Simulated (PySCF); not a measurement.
C3H10NSi, charge -1, singlet, geometry from GFN2-xTB (a state made from the parent by changing its charge) (in this run its highest filled SCF level lies above zero, so its values depend strongly on the basis, on diffuse functions most of all); PySCF with HF/STO-3G.

The PySCF input:
```python
from pyscf import gto, scf

mol = gto.Mole()
mol.atom = '''
    C    -1.055491    1.360906    0.546880
    C    -0.696251   -0.143395    0.574701
    C    -1.997698   -0.957942    0.422717
    N     0.210254   -0.535700   -0.436731
    Si    1.751660    0.016693   -0.601131
    H    -1.791476    1.615474    1.313851
    H    -1.454717    1.617507   -0.432436
    H    -0.152657    1.943876    0.708928
    H    -0.311619   -0.347269    1.607615
    H    -1.767699   -2.019753    0.471508
    H    -2.717623   -0.712079    1.206588
    H    -2.441960   -0.749909   -0.548476
    H     2.746644   -0.160646    0.533562
    H     2.357464   -0.709355   -1.751569
    H     2.035253    1.480930   -0.902401
'''
mol.basis = 'sto-3g'
mol.charge = -1
mol.spin = 0
mol.verbose = 4
mol.build()

mf = scf.RHF(mol)
mf.kernel()
```

**Question.** What does PySCF print? Leave out banner, timings and long lists.

**Answer.** 
```
PySCF version 2.14.0

[INPUT] verbose = 4
[INPUT] num. atoms = 15
[INPUT] num. electrons = 50
[INPUT] charge = -1
[INPUT] spin (= nelec alpha-beta = 2S) = 0
[INPUT] symmetry False subgroup None
[INPUT] Mole.unit = angstrom
[INPUT] Symbol           X                Y                Z      unit          X                Y                Z       unit  Magmom
[INPUT]  1 C     -1.055491000000   1.360906000000   0.546880000000 AA   -1.994588916943   2.571739621277   1.033453423002 Bohr   0.0
[INPUT]  2 C     -0.696251000000  -0.143395000000   0.574701000000 AA   -1.315723703955  -0.270977277632   1.086027493514 Bohr   0.0
[INPUT]  3 C     -1.997698000000  -0.957942000000   0.422717000000 AA   -3.775102099591  -1.810248023218   0.798819358198 Bohr   0.0
[INPUT]  4 N      0.210254000000  -0.535700000000  -0.436731000000 AA    0.397322476594  -1.012326284930  -0.825301980107 Bohr   0.0
[INPUT]  5 Si     1.751660000000   0.016693000000  -0.601131000000 AA    3.310157663356   0.031545198197  -1.135972954986 Bohr   0.0
[INPUT]  6 H     -1.791476000000   1.615474000000   1.313851000000 AA   -3.385398998731   3.052803421356   2.482818558486 Bohr   0.0
[INPUT]  7 H     -1.454717000000   1.617507000000  -0.432436000000 AA   -2.749016718749   3.056645234567  -0.817185606402 Bohr   0.0
[INPUT]  8 H     -0.152657000000   1.943876000000   0.708928000000 AA   -0.288479920998   3.673393260115   1.339679762036 Bohr   0.0
[INPUT]  9 H     -0.311619000000  -0.347269000000   1.607615000000 AA   -0.588874565211  -0.656243301552   3.037952063743 Bohr   0.0
[INPUT] 10 H     -1.767699000000  -2.019753000000   0.471508000000 AA   -3.340466980668  -3.816780009269   0.891020985541 Bohr   0.0
[INPUT] 11 H     -2.717623000000  -0.712079000000   1.206588000000 AA   -5.135563179819  -1.345634289054   2.280120865187 Bohr   0.0
[INPUT] 12 H     -2.441960000000  -0.749909000000  -0.548476000000 AA   -4.614635607143  -1.417122628346  -1.036469425897 Bohr   0.0
[INPUT] 13 H      2.746644000000  -0.160646000000   0.533562000000 AA    5.190404921680  -0.303576943007   1.008286050475 Bohr   0.0
[INPUT] 14 H      2.357464000000  -0.709355000000  -1.751569000000 AA    4.454961308522  -1.340486675091  -3.309985698278 Bohr   0.0
[INPUT] 15 H      2.035253000000   1.480930000000  -0.902401000000 AA    3.846070764199   2.798552109652  -1.705290744534 Bohr   0.0

nuclear repulsion = 233.629219124944
number of shells = 27
number of NR pGTOs = 117
number of NR cGTOs = 39
basis = sto-3g
ecp = {}

******** <class 'pyscf.scf.hf.RHF'> ********
method = RHF
initial guess = minao
damping factor = 0
level_shift factor = 0
DIIS = <class 'pyscf.scf.diis.CDIIS'>
diis_start_cycle = 1
diis_space = 8
diis_damp = 0
SCF conv_tol = 1e-09
SCF conv_tol_grad = None
SCF max_cycles = 50
direct_scf = True
direct_scf_tol = 1e-13
Set gradient conv threshold to 3.16228e-05
Initial guess from minao.
init E= -457.627548185779
  HOMO = -0.190233513416865  LUMO = 0.319266264042034  gap/eV = 13.86420
cycle= 1 E= -457.023484871239  delta_E= 0.604  |g|= 0.612  |ddm|= 4.48
  HOMO = 0.270551982068734  LUMO = 0.764255767556989  gap/eV = 13.43436
cycle= 2 E= -457.137449247185  delta_E= -0.114  |g|= 0.254  |ddm|= 1.34
  HOMO = 0.0901538239369732  LUMO = 0.758044129562515  gap/eV = 18.17422
cycle= 3 E= -457.160942783054  delta_E= -0.0235  |g|= 0.0428  |ddm|= 0.481
  HOMO = 0.0847893405684521  LUMO = 0.752909534597411  gap/eV = 18.18048
cycle= 4 E= -457.161883587371  delta_E= -0.000941  |g|= 0.00784  |ddm|= 0.0919
  HOMO = 0.0859693648361051  LUMO = 0.754093665600213  gap/eV = 18.18059
cycle= 5 E= -457.161928453431  delta_E= -4.49e-05  |g|= 0.00223  |ddm|= 0.0226
  HOMO = 0.0855061005491793  LUMO = 0.754061417325202  gap/eV = 18.19232
cycle= 6 E= -457.161932982853  delta_E= -4.53e-06  |g|= 0.000454  |ddm|= 0.00924
  HOMO = 0.08527769503089  LUMO = 0.754008303068424  gap/eV = 18.19709
cycle= 7 E= -457.16193317142  delta_E= -1.89e-07  |g|= 0.00016  |ddm|= 0.0018
  HOMO = 0.085258598815301  LUMO = 0.754031727606536  gap/eV = 18.19824
cycle= 8 E= -457.16193319856  delta_E= -2.71e-08  |g|= 3.26e-05  |ddm|= 0.000826
  HOMO = 0.0852561321246461  LUMO = 0.754036525641427  gap/eV = 18.19844
cycle= 9 E= -457.161933199583  delta_E= -1.02e-09  |g|= 4.49e-06  |ddm|= 0.000173
  HOMO = 0.0852557508118812  LUMO = 0.754036609374073  gap/eV = 18.19845
cycle= 10 E= -457.161933199594  delta_E= -1.14e-11  |g|= 1.11e-06  |ddm|= 1.17e-05
  HOMO = 0.0852555954692358  LUMO = 0.754036650844151  gap/eV = 18.19846
Extra cycle  E= -457.161933199595  delta_E= -5.68e-13  |g|= 4.09e-07  |ddm|= 2.44e-06
converged SCF energy = -457.161933199595
```
